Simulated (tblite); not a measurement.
Species: C₇H₁₄P₂.
SMILES with atom numbers: `[CH2:1]1[CH2:2][P:3]([CH:4]2[CH2:5][CH2:6]2)[CH2:7][CH2:8][PH:9]1` (hydrogens: H10, H11 on C1; H12, H13 on C2; H14 on C4; H15, H16 on C5; H17, H18 on C6; H19, H20 on C7; H21, H22 on C8; H23 on P9)

Computed with GFN2-xTB (tblite), gas phase: L-BFGS steps from a force-field or distance-geometry start until the largest atomic force falls under 0.01 eV/Å.

The end geometry, which sets the zero of energy:
```
atom  x, y, z in Å
C1     -2.1359    1.1605   -0.6107
C2     -0.6486    1.0282   -0.9250
P3      0.2836    0.3932    0.5578
C4      1.8297   -0.0991   -0.2970
C5      3.0449   -0.3674    0.5451
C6      2.9790    0.8687   -0.2870
C7     -0.5221   -1.2851    0.6338
C8     -2.0092   -1.1554    0.9499
P9     -2.9322   -0.5225   -0.5399
H10    -2.2803    1.6850    0.3389
H11    -2.6401    1.7292   -1.3986
H12    -0.2281    2.0052   -1.1840
H13    -0.4955    0.3535   -1.7747
H14     1.6958   -0.7062   -1.1882
H15     3.7113   -1.1619    0.2434
H16     2.9521   -0.2604    1.6163
H17     2.8417    1.8125    0.2206
H18     3.5992    0.9351   -1.1685
H19    -0.0168   -1.8568    1.4187
H20    -0.3771   -1.8081   -0.3181
H21    -2.4286   -2.1341    1.2043
H22    -2.1619   -0.4834    1.8002
H23    -4.0655   -0.1037    0.1729
```

Question: These geometries come from the run, each turned onto the end geometry. Order them by energy, lowest first.
A.
```
atom  x, y, z in Å
C1     -2.1421    1.1633   -0.6197
C2     -0.6536    1.0314   -0.9286
P3      0.2870    0.3826    0.5422
C4      1.8422   -0.1037   -0.3071
C5      3.0530   -0.3669    0.5457
C6      2.9885    0.8696   -0.2872
C7     -0.5265   -1.2926    0.6361
C8     -2.0133   -1.1656    0.9483
P9     -2.9435   -0.5141   -0.5264
H10    -2.2903    1.7035    0.3175
H11    -2.6499    1.7166   -1.4167
H12    -0.2418    2.0183   -1.1645
H13    -0.5046    0.3763   -1.7948
H14     1.7181   -0.7117   -1.1990
H15     3.7312   -1.1565    0.2501
H16     2.9524   -0.2604    1.6175
H17     2.8431    1.8129    0.2195
H18     3.6199    0.9400   -1.1616
H19    -0.0308   -1.8447    1.4391
H20    -0.3834   -1.8360   -0.3037
H21    -2.4379   -2.1470    1.1852
H22    -2.1685   -0.5096    1.8081
H23    -4.0539   -0.0786    0.2105
```
B.
```
atom  x, y, z in Å
C1     -2.1362    1.1608   -0.6161
C2     -0.6497    1.0328   -0.9315
P3      0.2839    0.3886    0.5510
C4      1.8323   -0.1029   -0.3029
C5      3.0446   -0.3658    0.5461
C6      2.9795    0.8687   -0.2860
C7     -0.5217   -1.2914    0.6351
C8     -2.0097   -1.1602    0.9479
P9     -2.9387   -0.5189   -0.5344
H10    -2.2851    1.6952    0.3287
H11    -2.6440    1.7196   -1.4094
H12    -0.2292    2.0134   -1.1772
H13    -0.4961    0.3663   -1.7868
H14     1.6987   -0.7105   -1.1952
H15     3.7147   -1.1565    0.2492
H16     2.9492   -0.2603    1.6165
H17     2.8389    1.8123    0.2211
H18     3.6054    0.9383   -1.1627
H19    -0.0178   -1.8548    1.4292
H20    -0.3761   -1.8253   -0.3112
H21    -2.4323   -2.1406    1.1916
H22    -2.1663   -0.4971    1.8053
H23    -4.0488   -0.0848    0.2018
```
C.
```
atom  x, y, z in Å
C1     -2.1520    1.1656   -0.6178
C2     -0.6573    1.0344   -0.9299
P3      0.2943    0.3763    0.5290
C4      1.8552   -0.1115   -0.3173
C5      3.0613   -0.3612    0.5469
C6      2.9993    0.8698   -0.2829
C7     -0.5294   -1.2973    0.6371
C8     -2.0219   -1.1645    0.9508
P9     -2.9797   -0.5048   -0.5110
H10    -2.3063    1.7196    0.3103
H11    -2.6418    1.7137   -1.4275
H12    -0.2485    2.0277   -1.1609
H13    -0.4998    0.3977   -1.8113
H14     1.7583   -0.7205   -1.2168
H15     3.7420   -1.1436    0.2486
H16     2.9658   -0.2615    1.6183
H17     2.8578    1.8142    0.2203
H18     3.6310    0.9334   -1.1550
H19    -0.0381   -1.8453    1.4477
H20    -0.3706   -1.8613   -0.2905
H21    -2.4321   -2.1529    1.1797
H22    -2.1815   -0.5251    1.8245
H23    -4.1106   -0.0758    0.2179
```
D.
```
atom  x, y, z in Å
C1     -2.1380    1.1593   -0.6227
C2     -0.6590    1.0401   -0.9420
P3      0.3104    0.3605    0.5196
C4      1.8595   -0.1070   -0.3300
C5      3.0566   -0.3734    0.5561
C6      2.9854    0.8742   -0.2917
C7     -0.5274   -1.2939    0.6314
C8     -2.0146   -1.1639    0.9486
P9     -2.9800   -0.4978   -0.4964
H10    -2.3157    1.7211    0.3104
H11    -2.6418    1.7161   -1.4292
H12    -0.2523    2.0239   -1.1611
H13    -0.4987    0.4068   -1.8050
H14     1.7611   -0.7217   -1.2183
H15     3.7439   -1.1421    0.2448
H16     2.9726   -0.2598    1.6364
H17     2.8639    1.8243    0.2284
H18     3.6332    0.9301   -1.1593
H19    -0.0396   -1.8487    1.4496
H20    -0.3658   -1.8628   -0.2836
H21    -2.4328   -2.1516    1.1812
H22    -2.1906   -0.5310    1.8232
H23    -4.1350   -0.0757    0.2198
```
E.
```
atom  x, y, z in Å
C1     -2.1503    1.1628   -0.6191
C2     -0.6623    1.0338   -0.9325
P3      0.2851    0.3794    0.5389
C4      1.8500   -0.1064   -0.3078
C5      3.0630   -0.3670    0.5434
C6      2.9961    0.8683   -0.2873
C7     -0.5338   -1.2941    0.6368
C8     -2.0232   -1.1654    0.9486
P9     -2.9650   -0.5121   -0.5231
H10    -2.2960    1.7169    0.3158
H11    -2.6463    1.7148   -1.4260
H12    -0.2478    2.0208   -1.1583
H13    -0.5042    0.3904   -1.8030
H14     1.7469   -0.7123   -1.2031
H15     3.7432   -1.1524    0.2502
H16     2.9553   -0.2607    1.6111
H17     2.8482    1.8115    0.2172
H18     3.6320    0.9382   -1.1579
H19    -0.0356   -1.8418    1.4451
H20    -0.3797   -1.8499   -0.2939
H21    -2.4351   -2.1543    1.1802
H22    -2.1700   -0.5176    1.8195
H23    -4.0754   -0.0760    0.2152
```

Answer: B (0.002 eV), A (0.006 eV), E (0.013 eV), C (0.026 eV), D (0.075 eV).

In the order of the answer:

```tsv
step	E above end (eV)	largest force (eV/Å)	rms force component (eV/Å)	rms distance from end (Å)	rms bond change (Å)	bond most changed (Å)
14	0.002	0.08	0.023	0.013	0.001	C2–P3 +0.004
10	0.006	0.09	0.030	0.023	0.001	P3–C4 +0.004
6	0.013	0.11	0.035	0.033	0.003	P3–C4 +0.010
3	0.026	0.20	0.061	0.040	0.004	P9–H23 +0.009
0	0.075	0.65	0.211	0.046	0.009	P9–H23 +0.020
```

The cost below is that of the whole relaxation. The run took 0.27 s on one thread of an Arm Neoverse V2, no GPU, on a shared host.
